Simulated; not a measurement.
All-electron atom: Am II in [Rn] 5f7 7p1 (not the ground configuration). Calculated with a radial shooting solver on a logarithmic mesh with Libxc functionals: non-relativistic Kohn-Sham, PBE, spin-polarised, spherical densities, point nucleus; open shells are filled with parallel spins first (spin-orbit coupling, left out, can overturn this in heavy ions); relativity is left out, which matters for an element this heavy.

Unscreened Slater integrals over Kohn-Sham orbitals (cm^-1). They are taken over the spin-up orbitals.

\begin{tabular}{lr}
integral & value \\ \hline
F0(7p,7p) & 38253 \\
F2(7p,7p) & 21412 \\
F0(7p,5f) & 49142 \\
F2(7p,5f) & 6809.8 \\
G2(7p,5f) & 1683.4 \\
G4(7p,5f) & 1500.0 \\
F0(7p,6p) & 47818 \\
F2(7p,6p) & 10755 \\
G0(7p,6p) & 1809.2 \\
G2(7p,6p) & 2493.1 \\
F0(7p,6s) & 48256 \\
G1(7p,6s) & 2850.2 \\
F0(5f,5f) & 168700 \\
F2(5f,5f) & 83773 \\
F4(5f,5f) & 54628 \\
F6(5f,5f) & 40077 \\
F0(5f,6p) & 125290 \\
F2(5f,6p) & 52227 \\
G2(5f,6p) & 30976 \\
G4(5f,6p) & 23308 \\
F0(5f,6s) & 136500 \\
G3(5f,6s) & 33593 \\
F0(6p,6p) & 108440 \\
F2(6p,6p) & 59355 \\
F0(6p,6s) & 114500 \\
G1(6p,6s) & 78593 \\
F0(6s,6s) & 122030 \\
\end{tabular}

Derived for the open shells (J is the average intra-shell exchange parameter used in DFT+U). 5f: F4/F2 = 0.652, F6/F2 = 0.478, J = (286 F2 + 195 F4 + 250 F6)/6435 = 6936 cm^-1. 7p: J = F2/5 = 4282 cm^-1.

Time and hardware: the calculation behind this took 0.39 s of wall time on one thread (processor not recorded).
